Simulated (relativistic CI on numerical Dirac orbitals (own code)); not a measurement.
# Energy levels of Ts VII

Method of calculation: Dirac-Coulomb-Breit CI, separate exchange-only KLI orbitals for each configuration, model QED (radiative potential, 1s self-energy scaled to tabulated hydrogen-like ionisation energies up to Z = 110 and extrapolated), unscaled Slater integrals (own radial code, finite nucleus).

CI space (outside the closed core [Rn] 5f14): 6d¹⁰7s, 6d⁹7s², 6d¹⁰7p, 6d¹⁰7d, 6d⁹7s6f, 6d⁹7s7p, 6d¹⁰7f, 6d¹⁰6f, 6d¹⁰8s, 6d⁹7s6g, 6d¹⁰8p, 6d⁹7s8s, 6d⁹7s7d, 6d¹⁰9s, 6d¹⁰8d, 6d¹⁰5g, 6d⁹7s8p, 6d¹⁰9p, 6d¹⁰6g. Double excitations out of closed p, d and f shells are left out; levels of such configurations are missing from the list, as are those of other unlisted configurations, and high levels can miss mixing partners.

The lowest level is 6d¹⁰7s ²S1/2, with 100 % of that term; Hund's rules for 6d¹⁰7s give ²S with J = 1/2, in agreement.

```
No.  Configuration  Term    J   E (eV)    %  Lifetime (s)
  1         6d¹⁰7s    ²S  1/2   0.0000  100              
  2         6d⁹7s²    ²D  5/2   9.0789  100      4.64e-03
  3         6d¹⁰7p   ²P°  1/2  13.6004   97      6.18e-10
  4         6d⁹7s²    ²D  3/2  15.1554  100      1.93e-05
  5        6d⁹7s7p   ⁴P°  5/2  20.0186   43      1.26e-08
  6        6d⁹7s7p   ⁴F°  7/2  21.8483   42      9.38e-10
  7        6d⁹7s7p   ²F°  5/2  22.3497   41      1.18e-09
  8        6d⁹7s7p   ²P°  3/2  22.4218   28      6.94e-10
  9        6d⁹7s7p   ⁴F°  3/2  26.3757   73      1.06e-09
 10         6d¹⁰7p   ²P°  3/2  27.7049   88      1.34e-10
 11        6d⁹7s7p   ²F°  5/2  28.4693   45      8.15e-10
 12        6d⁹7s7p   ⁴D°  1/2  29.1500   59      1.32e-10
 13        6d⁹7s7p   ²P°  3/2  29.2160   32      1.02e-10
 14        6d⁹7s7p   ⁴F°  9/2  34.6529  100      5.24e-05
 15        6d⁹7s7p   ²D°  5/2  35.8862   41      4.08e-10
 16        6d⁹7s7p   ⁴D°  7/2  35.9971   67      9.09e-09
 17        6d⁹7s7p   ⁴P°  3/2  36.1573   37      9.42e-11
 18        6d⁹7s7p   ²P°  1/2  36.6158   75      5.37e-11
 19        6d⁹7s7p   ²F°  7/2  37.9144   71      3.09e-11
 20        6d⁹7s7p   ²P°  3/2  38.1675   67      2.14e-11
 21        6d⁹7s7p   ²D°  5/2  38.9182   65      2.73e-11
 22        6d⁹7s7p   ⁴P°  1/2  40.7669   69      4.10e-10
 23         6d¹⁰6f   ²F°  5/2  41.1684   94      9.36e-10
 24         6d¹⁰6f   ²F°  7/2  41.2015   63      9.09e-10
 25        6d⁹7s7p   ⁴D°  3/2  41.7133   46      2.85e-10
 26        6d⁹7s7p   ⁴D°  5/2  42.1638   30      3.57e-10
 27        6d⁹7s7p   ²F°  7/2  42.6758   54      2.63e-10
 28         6d¹⁰7d    ²D  3/2  43.5664   99      3.93e-11
 29         6d¹⁰8s    ²S  1/2  43.9727   99      6.22e-11
 30        6d⁹7s7p   ²P°  1/2  44.2487   80      2.58e-11
```

Energies count from the lowest computed level; ° marks odd parity; lifetimes are radiative, by E1, M1, E2 decay to levels of this space only.

The mean weight of the leading LS term, summed over parents, in these 30 levels is 67 %, and that of the leading jj configuration (from the same eigenvectors) 94 %, so jj coupling describes them better and the LS labels are nominal.

At this charge configurations can still be misplaced by up to about 7 % of their energy. Levels and lines within the n = 5 or 6 shells can be off by up to 10 % or somewhat more, and those that change n by about 2 %, since core polarisation is missing.

LS names give the leading component of a level, which can be under half, so a name can repeat, a term be missing and a line seem to break the LS rules.

Timing: the run behind this took 5.7 s of wall time on one thread of Intel Xeon Platinum 8488C (Sapphire Rapids). The host was shared with other jobs.
